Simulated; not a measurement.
Spin polarisation of the 5f7 shell in the curium ion Cm+. Start: [Rn] 5f(up 3.5, down 3.5) 7s2; electrons of 5f are moved from spin down to spin up, other shells keep equal spins. Method: non-relativistic Kohn-Sham, PBE, spin-polarised, spherical densities, point nucleus; computed with a radial shooting solver on a logarithmic mesh with Libxc functionals.

moment (Bohr magnetons)  E - E(0) (eV)  e(5f up) (eV)  e(5f down) (eV)  7s down minus up (eV)
0                                0.000        -23.176          -23.176                  0.000
1                               -0.157        -23.481          -22.853                  0.039
2                               -0.628        -23.769          -22.512                  0.079
3                               -1.414        -24.039          -22.152                  0.119
4                               -2.516        -24.292          -21.772                  0.159
5                               -3.935        -24.527          -21.371                  0.200
6                               -5.672        -24.744          -20.950                  0.241
7                               -7.730        -24.944          -20.506                  0.283

At moment 7 the spin-polarisation energy is -7.730 eV and the 5f exchange splitting 4.438 eV, that is 0.634 eV per Bohr magneton; E = -I m^2/4 would give I = 0.631 eV.

Run times: 8 timed runs behind this needed 0.34 to 0.35 s of wall time each (median 0.35 s), on one thread (processor not recorded).
